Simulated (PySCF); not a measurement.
**Relativistic effects on the NMR shieldings of SMILES O=C(F)c1ccccc1I, C7H4FIO**

Numbering as in the mapped SMILES `[O:1]=[C:2]([F:3])[c:4]1[cH:5][cH:6][cH:7][cH:8][c:9]1[I:10]` (H(Xn): hydrogen on atom n).

Calculated values (PySCF 2.14.0): GIAO shieldings, PBE0/pcJ-1 (dyall-v2z on I), no solvent, finite nuclei, PBE0-D3(BJ)/def2-SVP geometry.

Isotropic shieldings, without relativity:
| atoms | σ (ppm) |
| --- | --- |
| I10 | 3240 |
| F3 | 159.8 |
| O1 | -101.1 |
| C2 | 23.0 |
| C4 | 49.8 |
| C5 | 41.4 |
| C6 | 50.3 |
| C7 | 43.8 |
| C8 | 35.3 |
| C9 | 37.1 |
| H(C5) | 22.89 |
| H(C6) | 23.82 |
| H(C7) | 23.83 |
| H(C8) | 23.29 |

Q: Give the shieldings of the two-component calculation and the changes.

A: 
```tsv
atoms	place against the nearest atom past Zn	scalar change	spin change	σ, full (ppm)
I10	itself	-148	+1394	4486
F3	4 bonds away	-0.7	+6.6	165.7
O1	4 bonds away	-0.4	+5.4	-96.2
C2	3 bonds away	0.0	+3.2	26.2
C4	2 bonds away	0.0	+1.5	51.3
C5	3 bonds away	0.0	+2.7	44.2
C6	4 bonds away	+0.2	+0.7	51.2
C7	3 bonds away	0.0	+0.4	44.2
C8	2 bonds away	+0.6	-3.0	33.0
C9	bonded	-4.4	+45.5	78.2
H(C5)	4 bonds away	+0.01	+0.03	22.93
H(C6)	5 bonds away	+0.01	-0.07	23.77
H(C7)	4 bonds away	0.00	+0.23	24.07
H(C8)	3 bonds away	+0.01	-0.45	22.85
```

Scalar change: spin-free X2C less non-relativistic. Spin change: spin–orbit X2C less spin-free X2C; at a heavy nucleus it also holds the spin-dependent field terms, which shield all compounds of the element alike (a few ppm at F already). Among H and C the largest spin change is at C9 (bonded): shielded by 45.5 ppm, so its chemical shift falls against a spin-free estimate.

Q: How much does spin–orbit coupling lower the total energy, and what happens to the HOMO–LUMO gap?

A: With screened-nuclear spin–orbit coupling the energy falls by 33.6 eV, nearly all of it in the cores of the heavy atoms; the gap goes from 5.05 to 4.85 eV.

Timing: 3 timed runs behind this (PBE0/pcJ-1 I:dyall-v2z NMR shielding; inputs of 14 atoms) needed 2.9 to 7.1 min of wall time each, on one thread of AMD EPYC 9R45 or Intel Xeon Platinum 8375C. The hosts were shared with other jobs, which can slow a run.
